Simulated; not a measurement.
Reactions of CH$_{5}$NO$_{3}$W (`C[N]=[W](=[O])([OH])[OH]`).

Isolated molecules relaxed with PBE0-D4/def2-TZVP; ΔE leaves out vibrations. CBS: MP2 limit from def2 TZ/QZ plus the TZ coupled-cluster correction, frozen cores. This one scheme is used for every species. Functionals use def2-TZVPP. B3LYP here is the variant with VWN-RPA as its local correlation; programs differ in this. def2 core potentials past Kr. For W outer-core shells are correlated without core-valence functions, which leaves a few kJ/mol of doubt a bond. Each species was taken in one conformer, which may not be the lowest.

```
                                                                reaction  PBE-D4 (kJ/mol)  B3LYP-D4 (kJ/mol)  PBE0-D4 (kJ/mol)  CCSD(T)/CBS(def2) (kJ/mol)
     `C[N]=[W](=[O])([OH])[OH]` + HCl → `C[N]=[W](=[O])([OH])[Cl]` + H₂O              -35                -33               -37                         -40
      `C[N]=[W](=[O])([OH])[OH]` + H–F → `C[N]=[W](=[O])([OH])[F]` + H₂O              -31                -30               -28                         -24
`C[N]=[W](=[O])([OH])[OH]` + `CNC` → `C[N]=[W](=[O])([OH])[N](C)C` + H₂O               15                 16                15                           6
   `C[N]=[W](=[O])([OH])[OH]` + CH₃OH → `C[N]=[W](=[O])([OH])[O]C` + H₂O              -10                -12                -9                         -13
                 `C[N]=[W](=[O])([OH])[OH]` → `C[O][W]([NH2])(=[O])=[O]`              -20                -21               -16                         -13
```

Largest T1 diagnostic: 0.022, for `C[O][W]([NH2])(=[O])=[O]`.

Wall times of runs on species here (2 to 18 atoms): PBE-D4/def2-TZVPP single point (11 runs), 0.2 to 8 s each on 2 to 4 threads, plus one NVIDIA H100 GPU for 2 of the runs; PBE0-D4/def2-TZVP vibrational analysis (10 runs), 0.8 s to 4.7 min each on 2 to 4 threads, plus one NVIDIA H100 GPU for one of the runs. They ran on various AMD EPYC, Arm Neoverse and Intel Xeon processors (where recorded). Some hosts and some GPUs were shared, so the times are rough. The program was a development build.
